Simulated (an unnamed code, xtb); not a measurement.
**C4H8N2SSi: 6 structures ranked**

6 gas-phase structures of C4H8N2SSi, from a drawn sample of its isomers (lower ones may exist). Each was relaxed with GFN2-xTB; where two conformers were screened, the lower at r2SCAN-D4/def2-SVP is listed:

A. `Cn1cc(S[SiH3])cn1`, a singlet
B. `CSc1cncn1[SiH3]`, a singlet
C. `Cn1nccc1S[SiH3]`, a singlet
D. `Cc1nsnc1C[SiH3]`, a singlet
E. `[SiH3]NCc1cncs1`, a singlet
F. `CS[SiH2]n1ccnc1`, a singlet

Problem. Which do you expect lowest at r2SCAN-D4/def2-SVP, and how would the others follow?

Solution. Calculated order at r2SCAN-D4/def2-SVP: F (0.0), B (23.3), E (28.0), C (28.8), A (30.5), D (32.1) kcal/mol. Less than 1 kcal/mol parts E and C, so the order within that pair means little.

Energies above the lowest of each column, in kcal/mol; the last columns are at PBE0-D3(BJ)/def2-SVP geometries and were run for some of them only (a dash: not run or not comparable):

| structure | GFN2-xTB | HF/STO-3G | r2SCAN-D4/def2-SVP | PBE0-D3(BJ)/def2-SVP | CCSD(T)/def2-SVP + ΔMP2/def2-TZVPP |
| --- | --- | --- | --- | --- | --- |
| F | 0.0 | 0.0 | 0.0 | 0.0 | 0.0 |
| B | 9.9 | 11.8 | 23.3 | 24.0 | 24.4 |
| E | 23.0 | 31.4 | 28.0 | – | – |
| C | 15.6 | 26.2 | 28.8 | – | – |
| A | 17.5 | 29.1 | 30.5 | – | – |
| D | 27.4 | 25.4 | 32.1 | – | – |

Every level run on F puts it lowest or level with the lowest. Some further structures that were screened fall inside this span and aren't listed. Flexible structures stand in one conformer each, not always the lowest. Frequencies (GFN2-xTB) were run for B, F alone. ΔMP2 is the change of the MP2 energy from the smaller to the larger basis.

Over these structures GFN2-xTB departs from r2SCAN-D4/def2-SVP by 5.0 kcal/mol on average once a common shift is removed. The r2SCAN-D4/def2-SVP energy: about 3.1 s on a shared host. (unnamed code, xtb 6.7.1.)
